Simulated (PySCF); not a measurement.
## Partial charges of ZrCl4(en)

ZrCl4(en), C₂H₈Cl₄N₂Zr (singlet state).
Z-matrix (Å and degrees, PBE0-D3(BJ)/def2-SVP geometry), rows numbered from 1:
```
Zr
Cl  1  2.4295
Cl  1  2.4281  2  154.83
N   1  2.4001  2   79.79  3    36.23
C   4  1.4668  1  113.40  2   -97.63
C   5  1.5164  4  109.26  1    41.69
N   6  1.4660  5  109.25  4   -54.54
H   4  1.0220  1  104.71  2    23.62
H   4  1.0204  1  108.79  2   138.26
H   5  1.1026  4  112.33  1   164.23
H   5  1.1004  4  107.35  1   -77.44
H   6  1.1004  5  109.94  4    63.03
H   6  1.1027  5  110.10  4  -178.36
H   7  1.0219  1  104.66  2  -170.55
H   7  1.0204  1  108.29  2   -56.07
Cl  1  2.3715  2   96.71  3  -122.48
Cl  1  2.3704  2   96.72  3   123.18
```

Density: PBE0/pcSseg-1 (def2-TZVP on Zr) (PySCF); schemes: Mulliken and ESP-fitted. Isolated species at its PBE0-D3(BJ)/def2-SVP geometry, gas phase. Atoms past krypton carry effective core potentials; spin–orbit coupling is left out.

Task: Tabulate the Mulliken and ESP-fitted charges.

Result: In e; atoms taken as equivalent share a row and are averaged (×n: the atom named and its like, n in all):

```csv
atom,environment,Mulliken,ESP-fitted
Zr1,zirconium bonded to 4 Cl and 2 N,+0.933,+0.735
Cl2/Cl3,chlorine bonded to Zr,-0.369,-0.343
N4/N7,"nitrogen bonded to C, Zr and 2 H",-0.526,-0.617
C5/C6,"carbon bonded to C, N and 2 H",-0.066,+0.096
H8/H9/H14/H15,hydrogen on N4,+0.258,+0.321
H10/H11/H12/H13,hydrogen on C5,+0.156,+0.060
Cl16/Cl17,chlorine bonded to Zr,-0.331,-0.265
```

Mean size of the charges over all atoms: Mulliken 0.304 e, ESP-fitted 0.288 e. Each set sums to the total charge, 0, to within 0.001 e. The Mulliken scheme gives each basis function's population to the atom it is centred on and halves the overlap population of two atoms between them.

Some averages cover members that differ in this geometry: N4/N7, ESP-fitted -0.640 to -0.595; H10/H11/H12/H13, ESP-fitted +0.041 to +0.080 e.

Lowest charge. All schemes agree: Mulliken N4/N7 (-0.526); ESP-fitted N4/N7 (-0.617).

Highest charge. All schemes agree: Mulliken Zr1 (+0.933); ESP-fitted Zr1 (+0.735).

Task: Sum the charges by element, for elements with more than one atom.

Result: 
```
element  atoms  Mulliken  ESP-fitted
     Cl      4    -1.400      -1.216
      N      2    -1.053      -1.234
      C      2    -0.132      +0.193
      H      8    +1.652      +1.523
```

Task: How many electrons does the ESP-fitted scheme count on N4?

Result: Its own charge is -0.640 e, so Z − q = 7.640.

The run behind these numbers computed NMR shieldings as well. The run took 84 s of wall time (with the writing of density and orbital grids) on an Arm Neoverse V2 with one thread, shared host with 96 logical CPUs at a one-minute load of 66, and the process peaked at 1.5 GiB of memory.
